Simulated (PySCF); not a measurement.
Fine-structure interval of Ra⁵⁷⁺ by level of theory

Ra⁵⁷⁺ [Ar] 3d10 4s2 4p1 [4p1/2^1, M_J = 1/2] → Ra⁵⁷⁺ [Ar] 3d10 4s2 4p1 [4p3/2^1, M_J = 3/2], as a difference of total energies. All numbers are calculated (PySCF 2.14, the two-component X2C-1e Hamiltonian, in an uncontracted even-tempered set (16 s from 9.6 bohr⁻², ratio 2.8; 14 p from 12 bohr⁻², ratio 2.8; 8 d from 22 bohr⁻², ratio 2.8; 4 f from 51 bohr⁻², ratio 3)). Correlated levels: [Ne] frozen; the 78 highest virtual spinors dropped. "Screened" scales the spin-orbit matrix elements by Boettger's factors to mimic the two-electron term; Breit and QED terms are absent.

| method | fine-structure interval (cm⁻¹) |
| --- | --- |
| GHF (screened spin-orbit) | 1982500 |
| GMP2 (screened spin-orbit) | 1979100 |
| GHF (bare spin-orbit) | 2036700 |
